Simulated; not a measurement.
Input (RI-MP2/def2-QZVPPD):
A basis named .json is the Basis Set Exchange file of that set.

Input:
```yaml
crystal:
  periodic: [false, false, false]
  atoms:
    - {symbol: Ag, position_ang: [-0.00000000, -0.00000000, -0.66703697]}
    - {symbol: Cl, position_ang: [0.00000000, 0.00000000, 1.84416103]}
basis:
  gaussian:
    orbitals: def2-QZVPPD.json
    fitting: {mean_field: def2-universal-jkfit, correlation: def2-QZVPPD-RIFIT.json}
total_charge: -1
magnetization: {spin_polarized: true, initial_magnetization: 1}
correlation: {method: mp2, electrons: outside_noble_gas}
```

Output:

```
Functional definition: HF
integrals: 0.10 GiB planned
383 factors; integrals over basis functions are off by at most 5.9e0 eV
435 factors; integrals over basis functions are off by at most 2.5e0 eV
mean field: 0.40 GiB planned
mean field evaluation 1: about -16481.7626 eV, gradient 8.1e0 eV
mean field evaluation 2: about -16482.3868 eV, gradient 4.7e0 eV
mean field evaluation 4: about -16482.6214 eV, gradient 8.9e-1 eV
mean field evaluation 8: about -16482.6447 eV, gradient 1.5e-6 eV
mean field evaluation 16: about -16478.6987 eV, gradient 2.3e0 eV
mean field -16482.64472363 eV, -605.7260212555 hartree, gradient 1.5e-6 eV, S^2 0.754265; 3 other end points of the search recorded, 0 dependent functions left out
9 core orbitals not correlated
reference -16482.64472363 eV, -605.7260212555 hartree; 10, 9 occupied and 148, 149 virtual orbitals, 435 factors
second order -17.76347234 eV of doubles, -0.00000000 eV of singles
Total energy: -16500.40819597 eV, -606.3788168235 hartree
```

The spin state was set by rule; other spins were not relaxed.
